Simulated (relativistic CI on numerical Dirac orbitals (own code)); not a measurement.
# Forbidden lines of Mc107+

Computed by Dirac-Coulomb-Breit CI, KLI orbitals optimised for each configuration, model QED (radiative potential, 1s self-energy scaled to tabulated hydrogen-like ionisation energies up to Z = 110 and extrapolated), unscaled Slater integrals (own radial code, finite nucleus).

Configuration list (outside the closed core 1s2): 2s²2p⁴, 2s2p⁵, 2p⁶, 2s²2p³3s, 2s²2p³3p, 2s²2p³3d, 2p⁵3s, 2s2p⁴3s, 2p⁵3p, 2s²2p³4s, 2p⁵3d, 2s²2p³4p, 2s²2p²3s², 2s2p⁴3p, 2s²2p³4d, 2s²2p³4f, 2s2p⁴3d, 2s²2p²3s3p, 2s²2p³5s, 2s²2p²3s3d, 2s²2p³5p, 2s²2p²3p², 2s²2p³5d, 2s²2p³5f, 2s²2p³5g, 2s²2p²3p3d, 2s²2p²3d², 2s2p³3s², 2s2p⁴4s, 2s2p³3s3p, 2s2p⁴4p, 2s2p⁴4d, 2s2p⁴4f, 2s2p³3s3d, 2s2p³3p², 2s2p³3p3d. Levels of other configurations are missing.

```csv
λ vac (nm),Lower,Upper,Type,A (s⁻¹),log gf
0.03326,2s²2p⁴ ³P2 [1],2s2p⁴3d ⁵D2 [134],E2,5.45e+13,-2.34
0.03327,2s²2p⁴ ³P2 [1],2s2p⁴3d ⁵D3 [133],E2,1.09e+14,-1.90
0.03327,2s²2p⁴ ³P2 [1],2s2p⁴3d ³F4 [131],E2,1.92e+14,-1.54
0.03393,2s²2p⁴ ³P2 [1],2s²2p³3p ¹D2 [114],E2,1.10e+13,-3.02
0.03400,2s²2p⁴ ¹S0 [2],2s²2p³3p ³D2 [115],E2,1.68e+13,-2.84
0.03402,2s²2p⁴ ³P2 [1],2s²2p³3p ³D3 [111],E2,8.57e+12,-2.98
0.03403,2s²2p⁴ ³P2 [1],2s²2p³3p ³F4 [110],E2,1.88e+13,-2.53
0.03403,2s²2p⁴ ³P2 [1],2s²2p³3p ⁵P3 [107],E2,1.04e+13,-2.90
0.03446,2s²2p⁴ ³P2 [1],2s²2p³5f ³F3 [97],E2,5.20e+13,-2.19
0.03446,2s²2p⁴ ³P2 [1],2s²2p³5f ³F4 [95],E2,8.67e+13,-1.86
0.03457,2s²2p⁴ ¹S0 [2],2s²2p³5f ¹D2 [101],E2,4.79e+13,-2.37
0.03827,2s²2p⁴ ³P2 [1],2s²2p³4f ³F3 [49],E2,7.39e+13,-1.94
0.03828,2s²2p⁴ ³P2 [1],2s²2p³4f ³F4 [47],E2,1.23e+14,-1.61
0.03841,2s²2p⁴ ¹S0 [2],2s²2p³4f ¹D2 [50],E2,6.79e+13,-2.12
0.03893,2s²2p⁴ ³P2 [1],2s²2p³4p ³D3 [31],E2,6.63e+12,-2.98
0.05258,2s²2p⁴ ³P2 [1],2s²2p³3p ³P0 [14],E2,4.02e+13,-2.78
0.05259,2s²2p⁴ ¹D2 [4],2s²2p³3p ¹D2 [114],E2,1.89e+13,-2.41
0.05282,2s²2p⁴ ¹D2 [4],2s²2p³3p ³F4 [110],E2,7.96e+12,-2.52
0.05282,2s²2p⁴ ³P2 [1],2s²2p³3p ³P1 [12],E2,1.59e+13,-2.70
0.05283,2s²2p⁴ ³P2 [1],2s²2p³3p ³D3 [11],E2,1.60e+13,-2.33
0.06286,2s²2p⁴ ³P2 [1],2s²2p³3p ³P1 [10],E2,1.47e+13,-2.58
0.06288,2s²2p⁴ ³P2 [1],2s²2p³3p ³D2 [9],E2,2.05e+13,-2.22
0.06293,2s²2p⁴ ³P1 [3],2s²2p³3p ³F2 [58],E2,1.23e+13,-2.44
0.06294,2s²2p⁴ ¹D2 [4],2s²2p³3p ³F3 [59],E2,1.74e+13,-2.14
0.09565,2s²2p⁴ ³P2 [1],2s²2p⁴ ¹D2 [4],M1,7.84e+12,-2.27
0.09566,2s²2p³3p ³D3 [11],2s²2p³3p ⁵P3 [107],M1,1.32e+13,-1.90
0.09571,2s²2p⁴ ³P2 [1],2s²2p⁴ ³P1 [3],M1,1.32e+13,-2.27
0.10076,2s²2p³3d ³F°3 [16],2s²2p³5g ³H°5 [99],E2,1.61e+13,-1.57
0.10634,2s²2p³3d ³F°4 [19],2s²2p³5g ³H°6 [104],E2,1.73e+13,-1.42
0.10674,2s²2p³3d ³D°3 [21],2s²2p³5g ³G°5 [103],E2,1.44e+13,-1.57
```

Terms are leading LS components. Brackets give the number of a level in order of energy, since labels repeat. The list gives strong lines, with weight on those to low levels, among the lowest 342 of 1883 levels, so that lines to higher ones, which can be the strongest, are missing. Levels whose partners in the same complex of configurations lie outside the list can be far off, and so can their lines. Rates are taken at the computed energies, electric ones in the length gauge.

At this charge energies of transitions that change n are usually good to better than 1 %, and those within a shell (Δn = 0) to a few per cent.

LS names give the leading component of a level, which can be under half, so a name can repeat, a term be missing and a line seem to break the LS rules.

Cost: the calculation behind this took 5.2 s of wall time on one thread (processor not recorded).
